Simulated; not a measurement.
## Nudged elastic band run: C3H9FOSi

input.yaml

```yaml
crystal:
  periodic: [false, false, false]
  atoms:
    - { symbol: C, position_ang: [-1.262852, -2.111936, 0.744448] }
    - { symbol: C, position_ang: [0.02843, -1.229451, 0.649652] }
    - { symbol: F, position_ang: [0.529983, -0.92558, 1.928495] }
    - { symbol: O, position_ang: [-0.370984, -0.001052, -0.054595] }
    - { symbol: C, position_ang: [0.857405, 0.79406, -0.281463] }
    - { symbol: Si, position_ang: [0.367035, 2.421761, -1.112048] }
    - { symbol: H, position_ang: [-2.051523, -1.560103, 1.274421] }
    - { symbol: H, position_ang: [-1.614359, -2.359835, -0.266721] }
    - { symbol: H, position_ang: [-1.043114, -3.041748, 1.287794] }
    - { symbol: H, position_ang: [0.833947, -1.773926, 0.069904] }
    - { symbol: H, position_ang: [1.377677, 0.987633, 0.680486] }
    - { symbol: H, position_ang: [1.573771, 0.227897, -0.916667] }
    - { symbol: H, position_ang: [-0.533607, 3.160791, -0.257115] }
    - { symbol: H, position_ang: [-0.275368, 2.156033, -2.379128] }
    - { symbol: H, position_ang: [1.561758, 3.204757, -1.338163] }
basis:
  gaussian: { orbitals: STO-3G }
hamiltonian:
  xc: r2scan
  dispersion: d4
neb:
  order_check: false
  images: 7
  f_tol: 0.03
  max_iterations: 41
  initial_path: idpp
  final_atoms:
    - { symbol: C, position_ang: [-1.13025683, -2.07202168, 0.72823478] }
    - { symbol: C, position_ang: [-0.29817761, -0.75418692, 0.59850977] }
    - { symbol: F, position_ang: [-1.1275912, 0.38484714, 0.72431617] }
    - { symbol: O, position_ang: [0.31228967, -0.77195499, -0.73144364] }
    - { symbol: C, position_ang: [1.1822154, 0.42398949, -0.82795285] }
    - { symbol: Si, position_ang: [0.34902719, 2.12075541, -0.56587645] }
    - { symbol: H, position_ang: [-1.85407446, -2.13708979, -0.09595631] }
    - { symbol: H, position_ang: [-0.45518, -2.93815037, 0.68436126] }
    - { symbol: H, position_ang: [-1.66788576, -2.08178725, 1.68689522] }
    - { symbol: H, position_ang: [0.4896952, -0.70310618, 1.40883598] }
    - { symbol: H, position_ang: [2.04530338, 0.31907833, -0.13388917] }
    - { symbol: H, position_ang: [1.59193868, 0.37841428, -1.85376626] }
    - { symbol: H, position_ang: [0.28818537, 2.50264523, 0.82639112] }
    - { symbol: H, position_ang: [-0.95151611, 2.19304523, -1.19042695] }
    - { symbol: H, position_ang: [1.20422607, 3.08482308, -1.22893267] }
```

Command:

```bash
$ dft run input.yaml --threads 1 --pin off --max-ram 2048MiB --backend cpu --events-out ev --progress --plain --runs-dir out
```

Output, in part (warnings, iteration lines, the closing report on the highest movable image, with atoms numbered from 0):

```
NEB end point (image 0): max|allowed force component| = 1.249e-2 eV/Å (the criterion of neb.relax_end_points is 1.000e-2)
NEB end point (image 8): max|allowed force component| = 1.489e-2 eV/Å (the criterion of neb.relax_end_points is 1.000e-2)
NEB iter   1: max|band force component| = 1.704e0 eV/Å  barrier→ = 0.4958 eV  barrier← = 0.5057 eV  Δτ_max = 0.2000 Å  (203 SCF iters)
NEB iter   2: max|band force component| = 2.881e-1 eV/Å  barrier→ = 0.1327 eV  barrier← = 0.1426 eV  CI = image 4  Δτ_max = 0.0413 Å  (176 SCF iters)
NEB iter   3: max|band force component| = 1.182e-1 eV/Å  barrier→ = 0.1188 eV  barrier← = 0.1287 eV  CI = image 4  Δτ_max = 0.0269 Å  (185 SCF iters)
NEB iter   4: max|band force component| = 8.627e-2 eV/Å  barrier→ = 0.1170 eV  barrier← = 0.1269 eV  CI = image 4  Δτ_max = 0.0826 Å  (184 SCF iters)
NEB iter   5: max|band force component| = 6.144e-2 eV/Å  barrier→ = 0.1152 eV  barrier← = 0.1251 eV  CI = image 4  Δτ_max = 0.1018 Å  (177 SCF iters)
NEB iter   6: max|band force component| = 7.700e-2 eV/Å  barrier→ = 0.1134 eV  barrier← = 0.1233 eV  CI = image 4  Δτ_max = 0.0510 Å  (180 SCF iters)
NEB iter   7: max|band force component| = 4.935e-2 eV/Å  barrier→ = 0.1126 eV  barrier← = 0.1225 eV  CI = image 4  Δτ_max = 0.0509 Å  (180 SCF iters)
NEB iter   8: max|band force component| = 2.884e-2 eV/Å  barrier→ = 0.1123 eV  barrier← = 0.1222 eV  CI = image 4  Δτ_max = 0.0000 Å  (340 SCF iters)
Total energy: -15698.02702632 eV, -576.8918527124 hartree
Atom 0 at    -1.277658    -2.142401     0.543432 Å, force     0.000866     0.005601     0.000629 eV/Å
Atom 1 at    -0.086971    -1.124911     0.601698 Å, force     0.003720     0.005012    -0.012378 eV/Å
Atom 2 at    -0.139542    -0.346132     1.773609 Å, force     0.001213     0.000532     0.004892 eV/Å
Atom 3 at    -0.224747    -0.279193    -0.588399 Å, force    -0.006541    -0.005119    -0.006279 eV/Å
Atom 4 at     0.956242     0.627505    -0.665782 Å, force     0.011078     0.002790     0.007603 eV/Å
Atom 5 at     0.436596     2.452537    -0.592527 Å, force     0.000026    -0.017558     0.005382 eV/Å
Atom 6 at    -2.231386    -1.598534     0.507956 Å, force     0.000513     0.001181     0.000386 eV/Å
Atom 7 at    -1.185283    -2.766605    -0.355802 Å, force    -0.000151     0.000798     0.000641 eV/Å
Atom 8 at    -1.260933    -2.787112     1.433171 Å, force    -0.000032    -0.000048    -0.000348 eV/Å
Atom 9 at     0.899209    -1.680004     0.590319 Å, force     0.001957    -0.002058     0.003683 eV/Å
Atom 10 at     1.685138     0.410552     0.137730 Å, force    -0.002017    -0.002782    -0.000203 eV/Å
Atom 11 at     1.471663     0.420909    -1.627114 Å, force    -0.004164    -0.001103     0.002114 eV/Å
Atom 12 at    -0.169128     2.745730     0.686149 Å, force    -0.004384     0.001647    -0.002715 eV/Å
Atom 13 at    -0.505266     2.736026    -1.650808 Å, force     0.001373     0.008425     0.001835 eV/Å
Atom 14 at     1.610265     3.280935    -0.764331 Å, force    -0.003456     0.002684    -0.005242 eV/Å
Dipole moment:     0.168777    -0.083343    -0.003072 e Å
```

The forces met the threshold. A vibrational analysis at the climbing image gives one clearly imaginary mode, 74i cm⁻¹: a first-order saddle point. Limits of this set-up: minimal basis.

Final band (atoms are numbered from 1 in the order of the input):

```json
{"image": "0", "path coordinate (Å)": "0.00", "energy (eV)": "0.000", "dihedral C2–O4–C5–H11 (°)": "-56"}
{"image": "1", "path coordinate (Å)": "0.65", "energy (eV)": "0.010", "dihedral C2–O4–C5–H11 (°)": "-47"}
{"image": "2", "path coordinate (Å)": "1.30", "energy (eV)": "0.043", "dihedral C2–O4–C5–H11 (°)": "-34"}
{"image": "3", "path coordinate (Å)": "1.95", "energy (eV)": "0.090", "dihedral C2–O4–C5–H11 (°)": "-17"}
{"image": "4", "path coordinate (Å)": "2.59", "energy (eV)": "0.112", "dihedral C2–O4–C5–H11 (°)": "4"}
{"image": "5", "path coordinate (Å)": "3.38", "energy (eV)": "0.088", "dihedral C2–O4–C5–H11 (°)": "28"}
{"image": "6", "path coordinate (Å)": "4.16", "energy (eV)": "0.059", "dihedral C2–O4–C5–H11 (°)": "43"}
{"image": "7", "path coordinate (Å)": "4.94", "energy (eV)": "0.015", "dihedral C2–O4–C5–H11 (°)": "56"}
{"image": "8", "path coordinate (Å)": "5.73", "energy (eV)": "-0.010", "dihedral C2–O4–C5–H11 (°)": "68"}
```

Run time: 3 min on 1 thread of Intel(R) Xeon(R) 6975P-C (Granite Rapids) (shared host), peak memory 0.15 GiB.
